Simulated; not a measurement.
Values are calculated unless marked as measured or tabulated.
All-electron atom: Sn3+ in [Kr] 4d9 5s1 4f1 (not the ground configuration).

Level of theory: scalar-relativistic Kohn-Sham, PBE, spin-polarised, spherical densities, point nucleus; open shells are filled with parallel spins first (spin-orbit coupling, left out, can overturn this in heavy ions) (a radial shooting solver on a logarithmic mesh with Libxc functionals).

Energy parts (hartree):
| part | energy |
|---|---|
| total | -6173.57369 |
| kinetic | 6446.03351 |
| electron-nucleus | -14861.92403 |
| Hartree | 2405.79930 |
| exchange-correlation | -163.48247 |

Orbitals (lengths in bohr, moments of r in powers of bohr; <r^-3> diverges for s and p1/2):
orbital	occ.	eigenvalue (hartree)	<r^2>	<r^-3>
1s up	1	-1067.770	0.001143	-
1s down	1	-1067.768	0.001143	-
2s up	1	-162.4824	0.01857	-
2s down	1	-162.4716	0.01857	-
2p up	3	-146.0129	0.01466	4696
2p down	3	-146.0043	0.01466	4697
3s up	1	-32.55595	0.1316	-
3s down	1	-32.54910	0.1316	-
3p up	3	-27.17494	0.1323	870.1
3p down	3	-27.16733	0.1322	870.1
3d up	5	-18.89609	0.1174	119.7
3d down	5	-18.88556	0.1173	119.7
4s up	1	-6.37911	0.7501	-
4s down	1	-6.33798	0.7484	-
4p up	3	-4.74250	0.8794	159.2
4p down	3	-4.69916	0.8760	159.8
4d up	5	-2.35605	1.302	15.58
4d down	4	-2.30592	1.288	15.74
4f up	1	-0.47787	12.38	0.2220
5s up	1	-1.51149	4.629	-
5s down	0	-1.43578	4.605	-

The highest occupied level is 4f up at -13.003 eV. The configuration is held as typed, so some empty levels lie below it. The density falls to 0.001 e/bohr^3 at r = 4.09 bohr. Spin moment in Bohr magnetons: 3. Summed over all electrons, <r^2> = 37.79 bohr^2, which gives a Langevin (diamagnetic) susceptibility term of -29.9 x 10^-6 cm^3/mol.

Timing: the run behind this took 0.25 s of wall time on one thread (processor not recorded).
